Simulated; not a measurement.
Reactions of C₃H₇ClSi, SMILES `CC(C)[Si]Cl`.

Calculated with an electronic-structure code (gas phase, PBE0-D4/def2-TZVP geometries, no zero-point term in ΔE). CCSD(T)/CBS adds triple-zeta CCSD(T) − MP2 to the extrapolated MP2 energy (def2 sets, frozen cores). This one scheme is used for every species. DFT in def2-TZVPP. Elements past krypton have def2 core potentials. For Br, Cd, Mg, W outer-core shells are correlated without core-valence functions, which leaves a few kJ/mol of doubt a bond. Scalar relativity is left out up to krypton. One conformer a species, not always the lowest.

```
                                                                           reaction  PBE0-D4 (kJ/mol)  PBE-D4 (kJ/mol)  CCSD(T)/CBS(def2) (kJ/mol)
             `CC(C)[Si]Cl` + `C[CH](C)[Mg][F]` → `F[Si]Cl` + `C[CH](C)[Mg][CH](C)C`                46               43                          42
 `CC(C)[Si]Cl` + `C[CH](C)[Al]([OH])[OH]` → `CC(C)[Si]C(C)C` + `[OH][Al]([OH])[Cl]`               -19              -12                         -24
                                        `CC(C)[Si]Cl` + HBr → `CC(C)Br` + `[SiH]Cl`                41               41                          36
                                            `CC(C)[Si]Cl` + NH₃ → `N[Si]Cl` + `CCC`              -131             -129                        -131
                     `CC(C)[Si]Cl` + `C[O][Zn][F]` → `CO[Si]Cl` + `C[CH](C)[Zn][F]`              -128             -132                        -122
   `CC(C)[Si]Cl` + `[OH][W]([F])(=[S])=[S]` → `C[O][W]([F])(=[S])=[S]` + `CC[Si]Cl`                35               33                          38
                  `CC(C)[Si]Cl` + `[CH3][Cd][SH]` → `S[Si]Cl` + `[CH3][Cd][CH](C)C`                18                8                          21
`CC(C)[Si]Cl` + `N[SiH](F)[Si](N)(Cl)Cl` → `CC(C)[Si]F` + `N[SiH](Cl)[Si](N)(Cl)Cl`                 8                8                           8
                        `CC(C)[Si]Cl` + `C1=C[SiH2]1` → `CC1=C[SiH2]1` + `CC[Si]Cl`               -27              -28                         -20
                               `CC(C)[Si]Cl` + `NB(O)F` → `CC(C)OB(N)F` + `[SiH]Cl`                63               64                          61
```

Largest T1 diagnostic: 0.022, for `[OH][W]([F])(=[S])=[S]`.

Wall-clock times of runs on species here (2 to 21 atoms): PBE-D4/def2-TZVPP single point (29 runs), 0.35 to 16 s each on 2 to 8 threads, plus one NVIDIA H100 GPU for 7 of the runs; PBE0-D4/def2-TZVPP single point (29 runs), 0.35 to 14 s each on 2 to 8 threads, plus one NVIDIA H100 GPU for 7 of the runs; CCSD(T)/def2-TZVPP single point (27 runs), 0.89 s to 5.9 min each on 2 to 8 threads, plus one NVIDIA H100 GPU for 8 of the runs; PBE0-D4/def2-TZVP vibrational analysis (23 runs), 3.5 s to 3.3 min each on 2 to 8 threads, plus one NVIDIA H100 GPU for 2 of the runs. They ran on various AMD EPYC, Arm Neoverse and Intel Xeon processors (where recorded). Some hosts and some GPUs were shared, and the program was a development build.
